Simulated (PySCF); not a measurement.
HOSi, SMILES [OH+]=[Si] (connectivity only; charge and spin as stated), charge +1, multiplicity 1. Heavy atoms are numbered as in [OH+:1]=[Si:2]. Hydrogens are named by the atom that carries them.

Geometry: r2SCAN-D4/def2-TZVPD. The isomer is the one that the SMILES or the coordinates give; other isomers of the formula were not compared.

The numbers are results of PBE/def2-TZVPD run with PySCF, not measurements.

Mulliken values depend strongly on the basis, most of all with diffuse functions as here. ESP charges are fitted to the potential on shells at 1.4 to 2.0 van der Waals radii. Atomic charges (e), one atom of each kind:

| atom | ESP fit | IAO | Mulliken | meta-Löwdin |
|---|---|---|---|---|
| O1 (OH) | -0.45 | -0.62 | -0.08 | … |
| Si2 | 0.94 | 1.17 | 0.68 | … |
| H on O1 | 0.51 | 0.45 | 0.40 | … |

Task: Complete the blanks. (The exact figures need the calculation; the answer reports its results.)

Result: 
- O1 (OH), meta-Löwdin: -0.55
- Si2, meta-Löwdin: 1.12
- H on O1, meta-Löwdin: 0.43
